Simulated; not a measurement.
Reactions of `C[Si](C)(O)[SiH3]`.

Computed with an electronic-structure code on PBE0-D4/def2-TZVP structures; ΔE is electronic, products minus reactants. CCSD(T)/CBS adds triple-zeta CCSD(T) − MP2 to the extrapolated MP2 energy (def2 sets, frozen cores). This one scheme is used for every species. Triplets are unrestricted, without spin–orbit coupling. Elements past krypton have def2 core potentials. For Te outer-core shells are correlated without core-valence functions, which leaves a few kJ/mol of doubt a bond. One conformer a species, not always the lowest.

(1) Order these by ΔE at CCSD(T)/CBS, lowest first. (Best estimate.)
A. `C[Si](C)(O)[SiH3]` → `[CH2]` (triplet) + `C[SiH](O)[SiH3]`
B. `C[Si](C)(O)[SiH3]` + `[OH][Al]1[O][SiH2]1` → `[SiH3][Al]1[O][SiH2]1` + `C[Si](C)(O)O`
C. `C[Si](C)(O)[SiH3]` → `C[SiH](C)O[SiH3]`
D. `C[Si](C)(O)[SiH3]` + H–F → `C[Si](O)(F)[SiH3]` + CH₄
E. `C[Si](C)(O)[SiH3]` + `CCC(=O)O` → `CCC(=O)OC` + `C[SiH](O)[SiH3]`
F. `C[Si](C)(O)[SiH3]` + `NC[TeH]` → `C[SiH](O)[SiH3]` + `CNC[TeH]`
G. `C[Si](C)(O)[SiH3]` + H₂S → `C[Si](O)([SiH3])S` + CH₄
H. `C[Si](C)(O)[SiH3]` + PH₃ → `C[Si](C)(O)P` + SiH₄

Largest T1 diagnostic: 0.016, for `[SiH3][Al]1[O][SiH2]1`.

Answers

(1) D (-37.0 kcal/mol), C (-27.0 kcal/mol), G (-18.5 kcal/mol), H (-6.8 kcal/mol), B (-0.7 kcal/mol), F (+17.7 kcal/mol), E (+22.0 kcal/mol), A (+115.8 kcal/mol).

Wall-clock times of runs on species here: PBE0-D4/def2-TZVP vibrational analysis (16 runs), 1.2 s to 3.8 min each. They ran on 2 to 4 threads of various AMD EPYC, Arm Neoverse and Intel Xeon processors (where recorded), plus one NVIDIA H100 GPU for one of the runs. Some shared hosts and GPUs; development build.
